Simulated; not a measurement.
Es4+, 95 electrons, occupied as [Rn] 5f8 7p1 (not the ground configuration). Method: scalar-relativistic Kohn-Sham, LDA (Slater exchange, Perdew-Wang correlation), spin-polarised, spherical densities, finite nucleus; open shells are filled with parallel spins first (spin-orbit coupling, left out, can overturn this in heavy ions); Fermi nuclear charge, rms radius 5.85 fm (estimated from 0.836 A^(1/3) + 0.57 fm); computed with a radial shooting solver on a logarithmic mesh with Libxc functionals.

Unscreened Slater integrals over Kohn-Sham orbitals (eV). They are taken over the spin-up orbitals.

| integral | value |
|---|---|
| F0(7p,7p) | 7.5730 |
| F2(7p,7p) | 4.2250 |
| F0(7p,5f) | 9.6862 |
| F2(7p,5f) | 2.0289 |
| G2(7p,5f) | 0.53606 |
| G4(7p,5f) | 0.49420 |
| F0(7p,6p) | 9.2757 |
| F2(7p,6p) | 2.8490 |
| G0(7p,6p) | 0.51710 |
| G2(7p,6p) | 0.74514 |
| F0(7p,6s) | 9.5071 |
| G1(7p,6s) | 0.96068 |
| F0(5f,5f) | 24.257 |
| F2(5f,5f) | 12.255 |
| F4(5f,5f) | 8.0782 |
| F6(5f,5f) | 5.9597 |
| F0(5f,6p) | 18.784 |
| F2(5f,6p) | 8.1983 |
| G2(5f,6p) | 4.8855 |
| G4(5f,6p) | 3.7228 |
| F0(5f,6s) | 21.484 |
| G3(5f,6s) | 6.4384 |
| F0(6p,6p) | 16.454 |
| F2(6p,6p) | 9.0535 |
| F0(6p,6s) | 17.863 |
| G1(6p,6s) | 11.084 |
| F0(6s,6s) | 19.932 |

Derived for the open shells (J is the average intra-shell exchange parameter used in DFT+U). 5f: F4/F2 = 0.659, F6/F2 = 0.486, J = (286 F2 + 195 F4 + 250 F6)/6435 = 1.021 eV. 7p: J = F2/5 = 0.8450 eV.

Run time: the run behind this took 0.27 s (wall time) on one thread (processor not recorded).
